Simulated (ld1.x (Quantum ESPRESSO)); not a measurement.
## neptunium (Np): one change to a TM semilocal potential, before and after

| Item | Value |
| --- | --- |
| Element | Np |
| Generator | ld1.x (Quantum ESPRESSO) 7.5 |
| Type | norm-conserving Troullier–Martins (semilocal form) |
| Functional | PBE |
| Relativity | scalar-relativistic |
| Frozen core | [Xe] 4f14 5d10 6s2 |
| Valence charge | 13 |
| Reference configuration | 5f4 6p6 6d1 7s0 7p0 (charge +2) |
| Partial waves | 6p (bound): rc 3.10 bohr; 6d (bound): rc 3.85 bohr; 5f (bound): rc 1.20 bohr; 7s (bound, empty): rc 2.70 bohr |
| Local potential | the s channel |
| Core correction | a·sin(br)/r model core, default radius (core density twice the valence density) |

Change: functional BP86.

Cutoffs: the cutoffs (Ry, on a coarse ladder) from which the occupation-weighted sum of valence levels, in a spherical-Bessel basis at the reference potential, stays within 10 and 1 mRy of its value at 400 Ry; they do not see the model core or the augmentation charge, which bear on the density cutoff. Errors are all-electron minus pseudo energies relative to the spin-unpolarised reference configuration.

**Question.** What does the change do?

**Answer.** The potential gets neither clearly harder nor softer (140 Ry and 160 Ry → 140 Ry and 160 Ry); both files keep a bound ghost (p); of the 7 tests that both files solve, the error grows in 2 and shrinks in 1 by more than 15 % and 0.3 meV (median size 12.9 → 12.9 meV). A semilocal file is local in each channel, so a ghost entry of none says nothing of the separable form that plane-wave codes build from it.

```tsv
quantity	base	changed
cutoff, loose	140 Ry	140 Ry
cutoff, tight	160 Ry	160 Ry
bound ghosts	p	p
error for 5f4 6p6 6d1 7s2 7p0, meV [ΔE -19.07 → -19.40 eV]	+17	+19
error for 5f4 6p6 6d1 7s1 7p0, meV [ΔE -12.25 → -12.41 eV]	+6.1	+6.9
error for 5f4 6p6 6d0 7s0 7p0, meV [ΔE 18.35 → 18.39 eV]	-11	-13
error for 5f3 6p6 6d0 7s0 7p0, meV [ΔE 52.55 → 52.68 eV]	+150	+149
error for 5f4 6p6 6d0 7s2 7p0, meV [ΔE -13.69 → -13.88 eV]	-13	-9.1
error for 5f5 6p6 6d1 7s0 7p0, meV [ΔE -11.76 → -11.86 eV]	-35	-35
error for 5f5 6p6 6d0 7s1 7p0, meV [ΔE -13.79 → -13.90 eV]	+4.9	+7.8
s: phases at 4.21 bohr within 0.05 rad from the reference energy up to (Ry; the scan ends near 5)	-0.2	-0.2
p: phases at 4.21 bohr within 0.05 rad from the reference energy up to (Ry; the scan ends near 5)	-1.2	-1.2
d: phases at 4.21 bohr within 0.05 rad from the reference energy up to (Ry; the scan ends near 5)	0.2	0.3
f: phases at 4.21 bohr within 0.05 rad from the reference energy up to (Ry; the scan ends near 5)	to the end of the scan	to the end of the scan
```

Base: These tests converged, but a pseudo level misses the all-electron one widely, so the file describes the atom poorly there or has found another state: 5f3 6p6 6d0 7s0 7p0: empty 7p by 15.0 eV. Changed file: These tests converged, but a pseudo level misses the all-electron one widely, so the file describes the atom poorly there or has found another state: 5f3 6p6 6d0 7s0 7p0: empty 7p by 14.6 eV. A true bound ghost makes a file unfit for plane-wave use even where its test errors are small: the radial tests pick states by their node count and pass the ghost by.

The phases are scanned on a grid, which can step over a narrow ghost, so a range of agreement may be shorter than given.

Time and hardware: of two timed runs behind this, the shorter took 2.2 s of wall time and the longer 2.3 s, on one thread (processor not recorded).
